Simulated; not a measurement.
Errors in the atomisation enthalpy at 298 K

8 molecules with two or more fluorines; the atomisation enthalpy at 298 K in kJ/mol, computed less measured. Shapes, held fixed at every level: PBE0-D4/def2-TZVP. Thermal terms are harmonic and unscaled (PBE0-D4/def2-TZVP); the spin-orbit lowering of the free atoms is taken from their spectra. Programs: an electronic-structure code. Measured values: Active Thermochemical Tables, CRC Handbook of Chemistry and Physics, NIST-JANAF tables.

Levels: A = SPW92/def2-TZVPP; B = r2SCAN-D4/def2-TZVPP; C = B2PLYP/def2-TZVPP; D = MP2/def2-TZVPP.

```csv
molecule,from tabulated heats,A,B,C,D
AsF3 (arsenic trifluoride),1326,+353,+25,+4,+41
PF3 (phosphorus trifluoride),1513,+320,-16,-32,+8
CHBrF2 (bromodifluoromethane),1630,+385,+19,-24,+27
C2H2F2 (vinylidene fluoride),2361,+488,+36,-4,+30
C2HF3 (trifluoroethylene),2378,+567,+33,-15,+43
SeF6 (selenium hexafluoride),1820,+706,+89,-13,+139
"C2Cl4F2 (1,1,1,2-tetrachloro-2,2-difluoroethane)",2568,+744,+84,-34,+113
C2HF5 (pentafluoroethane),3149,+765,+41,-32,+80
```

(1) Which level does best on this set, which worst, and which err to one side?

Results:

(1) 
| level | kind | mean error | mean absolute error | worst case |
| --- | --- | --- | --- | --- |
| SPW92/def2-TZVPP | LDA | +541.0 | 541.0 | C2HF5 |
| r2SCAN-D4/def2-TZVPP | meta-GGA | +38.9 | 42.9 | SeF6 |
| B2PLYP/def2-TZVPP | double hybrid | -18.8 | 19.8 | C2Cl4F2 |
| MP2/def2-TZVPP | perturbation theory | +60.1 | 60.1 | SeF6 |

On this set B2PLYP/def2-TZVPP has the smallest mean absolute error and SPW92/def2-TZVPP the largest. SPW92/def2-TZVPP is too high in 8 of 8; r2SCAN-D4/def2-TZVPP is too high in 7 of 8; B2PLYP/def2-TZVPP is too low in 7 of 8; MP2/def2-TZVPP is too high in 8 of 8. The heats of SeF6 (selenium hexafluoride), C2HF5 (pentafluoroethane) come from older tables and can be uncertain by 10 kJ/mol or more. Heats of the atoms come from ATcT where it has them. The tabulated values of AsF3, C2H2F2, C2HF3, C2Cl4F2 are in doubt (older tables, estimates, or at odds with other calculations) and kept here. Over the 4 molecules whose values aren't doubted the mean absolute errors are A 544.0; B 41.2; C 25.2; D 63.5. For SPW92/def2-TZVPP the error tends to grow with the atomisation enthalpy. Correlated wave functions converge slowly with the basis. Relativity is left out for As, Br, Se. Outer-core shells of As, Br, Se are correlated, in sets that cover them unevenly. The set is small.

Time and hardware: 40 timed runs behind this (inputs of 4 to 8 atoms) needed 0.4 s to 4.1 min of wall time each (median 5.1 s), on 2 to 4 threads of AMD EPYC 7R13 or Arm Neoverse V1 (where recorded), plus one NVIDIA H100 GPU for 7 of the runs. For example: r2SCAN-D4/def2-TZVPP single point (8 runs), 1.3 to 6.5 s each on 2 to 4 threads, plus one NVIDIA H100 GPU for one of the runs; PBE0-D4/def2-TZVP vibrational analysis (8 runs), 10 s to 2 min each on 2 to 4 threads, plus one NVIDIA H100 GPU for 2 of the runs. Launch command of the longest: `dft run in.yaml --threads 4 --pin off --events-out ev --progress --plain --max-ram 10444MiB`. The times give a sense of scale, and aren't a controlled comparison. Some hosts and some GPUs were shared with other jobs. The program was a development build.
